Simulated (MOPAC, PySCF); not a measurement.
C8H12O, SMILES `O=C[C@]12CC[C@H](CC1)C2` (O–C–C–C torsion 131°), neutral singlet in the gas phase. 

Cartesian coordinates (Å):
SMILES: O=C[C@]12CC[C@H](CC1)C2
```xyz
21

O      2.8113    -1.5588    -0.0428
C      2.2679    -0.5241    -0.3222
C      0.8280    -0.2041    -0.0545
C      0.6085     1.1607     0.6322
C     -0.8755     1.4855     0.3066
C     -1.3218     0.2823    -0.5404
C     -1.4331    -0.9511     0.3725
C      0.0460    -1.2768     0.7161
C     -0.0401    -0.0307    -1.3245
H      2.8359     0.2960    -0.8377
H      1.2866     1.9201     0.2121
H      0.8126     1.1026     1.7108
H     -1.4905     1.6017     1.2107
H     -0.9596     2.4204    -0.2663
H     -2.2188     0.4731    -1.1454
H     -2.0449    -0.7467     1.2632
H     -1.9083    -1.7870    -0.1616
H      0.2600    -1.2324     1.7935
H      0.3445    -2.2763     0.3721
H     -0.1040    -0.9507    -1.9247
H      0.2951     0.7963    -1.9694
```
Charge 0, multiplicity 1.

All levels are single points at this geometry (CAM-B3LYP-D3(BJ)/def2-SVP); Pople sets use spherical d functions. Orbital energies aren't observables, and empty levels follow the basis.

| level | HOMO (eV) | LUMO (eV) | gap (eV) | dipole (D) | vertical IE, Delta-SCF (eV) |
|---|---|---|---|---|---|
| CAM-B3LYP-D3(BJ)/def2-TZVP in PySCF | -8.72 | 0.60 | 9.32 | 3.09 | 9.53 |
| PBE-D3(BJ)/def2-TZVP in PySCF | -5.67 | -1.78 | 3.89 | 2.94 | – |
| TPSSh-D3(BJ)/def2-TZVP in PySCF | -6.38 | -1.11 | 5.26 | 3.02 | 9.11 |
| B3LYP/3-21G in PySCF | -6.51 | -0.28 | 6.24 | 2.66 | – |
| B3LYP/6-311+G** in PySCF | -7.07 | -0.99 | 6.08 | 3.15 | – |
| M06-2X/6-31G* in PySCF | -8.57 | 0.86 | 9.44 | 2.86 | – |
| PBE/6-31G* in PySCF | -5.30 | -1.37 | 3.93 | 2.74 | – |
| SVWN5/6-31G* in PySCF | -5.41 | -1.62 | 3.79 | 2.82 | – |
| HF/3-21G in PySCF | -10.88 | 4.43 | 15.31 | 3.13 | – |
| HF/6-31G* in PySCF | -11.03 | 4.27 | 15.31 | 3.22 | 8.32 |
| PM3 in MOPAC | -10.53 | 0.86 | 11.38 | 2.46 | – |
| PM6 in MOPAC | -9.90 | 0.38 | 10.28 | 3.21 | – |
| PM7 in MOPAC | -10.01 | 0.66 | 10.67 | 3.00 | – |
